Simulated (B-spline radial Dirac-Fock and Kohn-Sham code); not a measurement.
Method: ΔSCF Dirac-Fock with Breit, self-energy and vacuum polarisation, finite nucleus, configuration average. Computed with a radial B-spline solver. Free atoms and ions in their tabulated ground configurations, energies from the vacuum level.

**Question.** Order these levels by binding energy, lowest first.
A. At⁵⁺ 4d5/2
B. Am⁴⁺ 5p1/2
C. Ag⁵⁺ 3d5/2
D. Sg³⁺ 4f7/2
E. Tb⁶⁺ 4s
F. Sg 5s

**Answer.** B (351.8 eV), C (458.7 eV), E (494.9 eV), A (569.4 eV), F (607.9 eV), D (798.3 eV).

**Question.** Order these levels by binding energy, lowest first.
A. Md⁴⁺ 3d3/2
B. Md³⁺ 3p1/2
C. Xe⁶⁺ 2p1/2
D. Cf²⁺ 3p1/2
E. Th²⁺ 3p1/2
F. Tm⁵⁺ 2p1/2

**Answer.** E (4854.7 eV), A (4949.8 eV), C (5189.2 eV), D (6373.7 eV), B (7047.1 eV), F (9697.3 eV).

**Question.** Order these levels by binding energy, lowest first.
A. W²⁺ 3d3/2
B. Sm 3s
C. Es⁷⁺ 4p1/2
D. Ge⁷⁺ 2s
E. Sr 2p3/2
F. Pr⁵⁺ 3d5/2

**Answer.** F (1018.8 eV), D (1584.0 eV), B (1732.5 eV), C (1817.6 eV), A (1896.5 eV), E (1949.5 eV).
